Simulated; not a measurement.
The cluster SiC₄. Total charge 0; singlet. Geometry r2SCAN-D4/def2-SVP.

Cartesian coordinates in Å:
```
Si 0.732 -0.598 0.739
C -0.183 1.241 1.261
C -0.477 0.814 0.081
C -0.312 -0.170 -0.878
C 0.240 -1.288 -1.203
```

Another isomer (singlet) lies 0.62 eV lower at PBE0-D4/def2-TZVP; other spin states weren't run for this one.

Q: Estimate the orbital energies around the gap (eV) with LDA (SPW92)/def2-TZVP, PBE-D4/def2-TZVP, BLYP-D4/def2-TZVP, r2SCAN-D4/def2-TZVP, PBE0-D4/def2-TZVP.

A: 
```csv
orbital,LDA (SPW92)/def2-TZVP,PBE-D4/def2-TZVP,BLYP-D4/def2-TZVP,r2SCAN-D4/def2-TZVP,PBE0-D4/def2-TZVP
HOMO−9,-22.91,-22.89,-22.61,-24.09,-25.62
HOMO−8,-19.60,-19.58,-19.34,-20.62,-22.10
HOMO−7,-16.28,-16.16,-15.97,-16.89,-18.20
HOMO−6,-13.13,-12.97,-12.73,-13.43,-14.60
HOMO−5,-10.84,-10.62,-10.35,-10.99,-12.02
HOMO−4,-9.57,-9.41,-9.17,-9.78,-10.71
HOMO−3,-9.10,-8.93,-8.78,-9.23,-10.19
HOMO−2,-7.39,-7.29,-7.13,-7.65,-8.64
HOMO−1,-7.39,-7.17,-6.94,-7.38,-8.33
HOMO,-7.07,-6.98,-6.86,-7.29,-8.21
LUMO,-4.57,-4.36,-4.21,-4.25,-3.49
LUMO+1,-3.23,-2.99,-2.81,-2.84,-2.07
LUMO+2,-2.83,-2.64,-2.48,-2.47,-1.69
LUMO+3,-2.52,-2.28,-2.10,-2.11,-1.31
LUMO+4,-1.15,-0.93,-0.84,-0.40,-0.07
LUMO+5,0.44,0.64,0.75,1.09,1.78
```

Run times: 5 timed runs behind this (inputs of 5 atoms) took 0.35 to 1.1 s of wall time each (median 0.7 s), on 4 threads of Intel Xeon 6975P-C. For example: BLYP-D4/def2-TZVP single point, 0.55 s; PBE0-D4/def2-TZVP single point, 1.1 s. This isn't a like-for-like benchmark. The hosts were shared, so the times are rough. The program was a development build.
